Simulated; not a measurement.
All-electron atom: Np+ in [Rn] 5f4 7s2 (not the ground configuration). All-electron calculation, scalar-relativistic Kohn-Sham, r2SCAN, spin-polarised, spherical densities, finite nucleus; open shells are filled with parallel spins first (spin-orbit coupling, left out, can overturn this in heavy ions); meta-GGA in the generalised Kohn-Sham scheme; Fermi nuclear charge, rms radius 5.7436 fm. Program: a radial shooting solver on a logarithmic mesh with Libxc functionals.

Normalised radial functions P(r) = r R(r), r in bohr:

```
   r/bohr * 7s down (the largest magnitude, 0.572, reaches the edge; | marks zero)
 0.002621                             | *
 0.003609                             | *
  0.00497                             | *
  0.00679                             | *
 0.009351                             | *
  0.01288                             |*
  0.01773                            *|
  0.02423                           * |
  0.03336                          *  |
  0.04595                          *  |
  0.06277                             *
  0.08644                             |   *
    0.119                             |   *
   0.1626                             *
    0.224                       *     |
   0.3084                         *   |
   0.4214                             |     *
   0.5803                             |       *
   0.7991                          *  |
    1.092               *             |
    1.503                     *       |
     2.07                             |           *
    2.828                             |                         *
    3.895                             |                          *
    5.364                             |               *
    7.328                             |    *
    10.09                             |*
```

7s down: eigenvalue -9.849 eV, 6 radial nodes at r = 0.0151, 0.0621, 0.160, 0.349, 0.742, 1.72 bohr, <r> = 3.75 bohr, 90 % of the charge inside 5.36 bohr.

The calculation behind this took 0.29 s on one thread (processor not recorded).
